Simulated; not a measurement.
**Strength of the B–S bond: B(CH3)2(SH) → B(CH3)2 + HS**

Species: B(CH3)2(SH), singlet; B(CH3)2, doublet; HS, doublet. 

Shapes, held fixed at every level: PBE0-D4/def2-TZVP. Programs: an electronic-structure code. The zero-point and thermal change to 298 K, harmonic and unscaled (PBE0-D4/def2-TZVP), is -14.1 kJ/mol.

| level | kind | ΔH(298 K) (kJ/mol) | less CCSD(T)/CBS estimate |
| --- | --- | --- | --- |
| HF/def2-SVP | Hartree–Fock | +337.0 | -126.6 |
| HF/def2-TZVPP | Hartree–Fock | +329.8 | -133.8 |
| PBE-D4/def2-TZVPP | GGA | +459.8 | -3.8 |
| B3LYP-D4/def2-TZVPP | global hybrid | +443.3 | -20.3 |
| r2SCAN0-D4/def2-TZVPP | global hybrid | +439.2 | -24.4 |
| wB97X-V/def2-TZVPP | range-separated hybrid | +461.5 | -2.1 |
| MP2/def2-SVP | perturbation theory | +458.5 | -5.1 |
| CCSD(T)/CBS estimate | coupled cluster or CI | +463.6 | 0.0 |

The highest level, CCSD(T)/CBS estimate, gives ΔH(298 K) = +463.6 kJ/mol; the levels span +329.8 to +463.6. The column of differences is taken from that level and isn't an error. Hartree–Fock misses the correlation of the pair that is broken and comes out low. No measured value is set beside it here. Open shells run unrestricted unless RO is named. The CBS estimate extrapolates MP2 from def2-TZVPP and def2-QZVPP and adds CCSD(T) − MP2 in the triple-zeta set, cores frozen.

Timing: 21 of the runs behind this (inputs of 2 to 11 atoms) took 0.41 s to 2.7 min of wall time each (median 4.4 s), on 2 threads of AMD EPYC 7R13 (where recorded), plus one NVIDIA H100 GPU for one of the runs. Some hosts and some GPUs were shared, and the program was a development build.
